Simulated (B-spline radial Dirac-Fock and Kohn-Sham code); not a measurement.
## Ac⁶⁺: non-radiative channels of the 3d5/2 vacancy

System: Ac⁶⁺, [Xe] 4f14 5d10 6s2 6p3.

Method: independent-particle rates on relativistic LDA orbitals of the hole state (multipoles up to L = 3, Coulomb Auger matrix elements, transition energies from Dirac-Fock). Computed with a radial finite-basis atomic code. Kinetic energies are configuration averages from the vacuum level; the two-hole energies are estimated from single-hole states.

```csv
transition,kinetic energy (eV),width (meV),share (%)
M5-N1N5,1184.6,109,3.4
M5-N2N5,1338.3,111,3.4
M5-N3N5,1534.0,163,5.0
M5-N4N5,1779.6,234,7.2
M5-N5N5,1816.0,258,8.0
M5-N4N7,2116.6,138,4.2
M5-N5N6,2143.9,214,6.6
M5-N5N7,2154.8,346,10.7
M5-N6N7,2480.3,592,18.3
M5-N7N7,2489.9,405,12.5
```

The listed channels hold 79 % of the non-radiative rate. Summed by principal shells, of 3.25 eV in all: MNN 85.8 %, MNO 12.9 %, MOO 0.7 %, MNP 0.6 %.
